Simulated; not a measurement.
Values are calculated unless marked as measured or tabulated.
Rn, configuration [Rn].

Code: a radial shooting solver on a logarithmic mesh with Libxc functionals. Model: scalar-relativistic Kohn-Sham, PBEsol, spin-polarised, spherical densities, finite nucleus; Fermi nuclear charge, rms radius 5.6915 fm; hard spherical wall at 3 bohr.

Energy parts (eV):
| part | energy |
|---|---|
| total | -640509.02 |
| kinetic | 734335.92 |
| electron-nucleus | -1608939.29 |
| Hartree | 245381.06 |
| exchange-correlation | -11286.71 |

Orbitals (lengths in bohr, moments of r in powers of bohr; r(90%) holds 90 % of the orbital's charge):
orbital  occ.  eigenvalue (eV)      <r>  r(90%)       <r^4>
1s          2        -98495.12  0.01505  0.0277   2.787e-07
2s          2        -17919.27  0.06328  0.0986  0.00003939
2p          6        -15200.29  0.05801  0.0948  0.00003377
3s          2        -4377.703   0.1632   0.240    0.001401
3p          6        -3608.490   0.1660   0.248    0.001600
3d         10        -2869.246   0.1506   0.233    0.001229
4s          2        -1026.293   0.3569   0.511     0.02963
4p          6        -774.3558   0.3819   0.552     0.04023
4d         10        -497.0006   0.3990   0.592     0.05246
4f         14        -194.6242   0.4077   0.640     0.07257
5s          2        -180.5323   0.7710    1.09      0.6303
5p          6        -107.3175   0.8760    1.26       1.094
5d         10         -26.9784    1.094    1.63       2.883
5f          0          37.0596    1.632    2.30       11.31
6s          2          -3.7697    1.674    2.28       11.72
6p          6          15.4035    1.805    2.40       15.23
6d          0          43.9649    1.869    2.50       18.67
7s          0          74.3929    1.839    2.60       20.32

The highest occupied level is 6p at 15.403 eV. The density falls to 0.001 e/bohr^3 at r = 2.90 bohr. The electron density at the nucleus is 4.088e+06 e/bohr^3 (large components only).

Timing: the calculation behind this took 0.26 s of wall time on one thread (processor not recorded).
